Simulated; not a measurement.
Input (B3LYP/def2-TZVPD):

Input:
```yaml
crystal:
  periodic: [false, false, false]
  atoms:
    - {symbol: Nb, position_ang: [-0.00000000, -0.00000000, -0.67651132]}
    - {symbol: Cl, position_ang: [0.00000000, 0.00000000, 1.63158612]}
basis:
  gaussian:
    orbitals: def2-TZVPD
hamiltonian:
  xc: {name: B3LYP}
total_charge: -1
magnetization: {spin_polarized: true, initial_magnetization: 5}
```

Output:

```
Functional definition: B3LYP
integrals: 0.02 GiB planned
667 factors; their error is unknown
mean field: 0.30 GiB planned
mean field evaluation 1: about -14067.2868 eV, gradient 3.2e1 eV
mean field evaluation 2: about -14015.0309 eV, gradient 7.1e1 eV
mean field evaluation 4: about -14073.0731 eV, gradient 9.3e0 eV
mean field evaluation 8: about -14073.8015 eV, gradient 7.4e-2 eV
mean field evaluation 16: about -14073.8393 eV, gradient 8.6e-4 eV
mean field evaluation 32: about -14073.6420 eV, gradient 2.6e0 eV
mean field -14073.83934470 eV, -517.2040563268 hartree, gradient 7.0e-6 eV, S^2 8.754023; 2 other end points of the search recorded, 0 dependent functions left out
reference -14073.83951797 eV, -517.2040626943 hartree; 18, 13 occupied and 68, 73 virtual orbitals, 667 factors
Total energy: -14073.83951797 eV, -517.2040626943 hartree
```

This state (charge -1, sextet) is run at the relaxed geometry of the species with charge 0 and multiplicity 5.
